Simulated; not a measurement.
`C/C=C/C(=O)OCC`. Charge 0, multiplicity 1. Geometry: relaxed with PBE0-D4/def2-TZVP. It is one conformer, not always the lowest.

```xyz
18

C     3.180    0.977   -0.881
C     1.770    0.571   -0.660
C     0.936    1.160    0.193
C    -0.461    0.753    0.412
O    -1.190    1.298    1.204
O    -0.840   -0.278   -0.358
C    -2.183   -0.740   -0.183
C    -2.288   -1.714    0.965
H     3.462    1.825   -0.256
H     3.343    1.247   -1.929
H     3.859    0.145   -0.668
H     1.400   -0.270   -1.241
H     1.247    2.002    0.801
H    -2.835    0.121   -0.027
H    -2.436   -1.215   -1.132
H    -1.609   -2.557    0.822
H    -2.050   -1.224    1.909
H    -3.307   -2.102    1.029
```

(1) What is the dipole moment at r2SCAN/def2-TZVPP? (Best estimate.)

(2) And with PBE, B3LYP, ωB97M-V? (Best estimate.)

(3) Give the Mulliken charges with r2SCAN, B3LYP, PBE in def2-TZVPP. (Estimate.)

Results:

(1) The calculation gave: 2.72 D, with components (1.52, -1.48, -1.71) D in this frame, pointing from negative to positive charge.

(2) The program gave: PBE 2.61 D, B3LYP 2.70 D, ωB97M-V 2.67 D.

(3) The program gave:
```csv
atom,r2SCAN,B3LYP,PBE
C1,-0.09,-0.20,-0.20
C2,-0.01,-0.05,-0.05
C3,-0.22,-0.20,-0.17
C4,0.41,0.36,0.28
O5,-0.37,-0.35,-0.30
O6,-0.27,-0.28,-0.20
C7,0.12,0.04,0.02
C8,-0.15,-0.26,-0.26
H9,0.04,0.08,0.08
H10,0.06,0.09,0.09
H11,0.06,0.09,0.09
H12,0.09,0.12,0.09
H13,0.08,0.11,0.09
H14,0.06,0.09,0.08
H15,0.05,0.09,0.09
H16,0.04,0.08,0.08
H17,0.07,0.10,0.10
H18,0.04,0.08,0.08
```

B3LYP here is the variant with VWN-RPA as its local correlation; programs differ in this.

Wall times of runs on this molecule (18 atoms): PBE0-D4/def2-TZVPP single point, 5.5 s; wB97M-V/def2-TZVPP single point, 7 s; B97M-V/def2-TZVPP single point, 8 s; PBE0-D4/def2-TZVP relaxation, 34 s. They ran on one NVIDIA H100 GPU, with 2 threads of AMD EPYC 7R13. The hosts and some GPUs were shared, so the times are rough. The program was a development build.
